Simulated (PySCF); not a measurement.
**`CC#[N]->[Sn]([F])([F])([F])([F])<-[N]#CC`, C4H6F4N2Sn: shieldings with and without spin–orbit coupling**

Cartesian coordinates in Å; atom numbers follow the order of the lines, from 1:
```xyz
17

Sn    0.099    0.003    0.003
N     0.083   -0.005    2.292
C     0.020   -0.009    3.440
C    -0.061   -0.012    4.883
H     0.435    0.884    5.283
H     0.437   -0.908    5.279
H    -1.116   -0.013    5.192
N     0.069    0.026   -2.285
C     0.003    0.016   -3.432
C    -0.081    0.006   -4.875
H    -0.717   -0.829   -5.202
H     0.924   -0.115   -5.303
H    -0.515    0.953   -5.227
F     2.038    0.011    0.000
F    -1.843   -0.013    0.014
F     0.086    1.943    0.015
F     0.110   -1.938   -0.015
```

[PySCF integrals, density fitting: GIAO shieldings; PBE0/pcSseg-1 (x2c-TZVPall-2c with s functions decontracted on Sn), no solvent, Gaussian nuclear model, PBE0-D3(BJ)/def2-SVP geometry]

Equivalent atoms are averaged.

Isotropic shieldings, SFX2C-1e:
```tsv
atoms	σ (ppm)
Sn1	3340
F14/F15/F16/F17	299.6
N2/N8	19.8
C3/C9	67.1
C4/C10	183.3
H5/H6/H7/H11/H12/H13	29.09
```

(1) What does spin–orbit coupling add to each value?

(2) How much does spin–orbit coupling lower the total energy, and what happens to the HOMO–LUMO gap?

Results:

(1) 
```csv
atoms,place against the nearest atom past Zn,spin change,"σ, full (ppm)"
Sn1,itself,+888,4228
F14/F15/F16/F17,bonded,+3.2,302.8
N2/N8,bonded,-0.2,19.6
C3/C9,2 bonds away,0.0,67.0
C4/C10,3 bonds away,+0.5,183.7
H5/H6/H7/H11/H12/H13,4 bonds away,+0.02,29.11
```

Spin change: spin–orbit X2C less spin-free X2C; at a heavy nucleus it also holds the spin-dependent field terms, which shield all compounds of the element alike (a few ppm at F already). Among H and C the largest spin change is at C4/C10 (3 bonds away): shielded by 0.5 ppm, so its chemical shift falls against a spin-free estimate.

(2) With screened-nuclear spin–orbit coupling the energy falls by 22.5 eV, nearly all of it in the cores of the heavy atoms; the gap stays at 8.13 eV.

Run times: of two timed runs behind this (inputs of 17 atoms), the shorter took 2.9 min of wall time and the longer 8.8 min, on one thread of Arm Neoverse V1. The hosts were shared, so the times are rough.
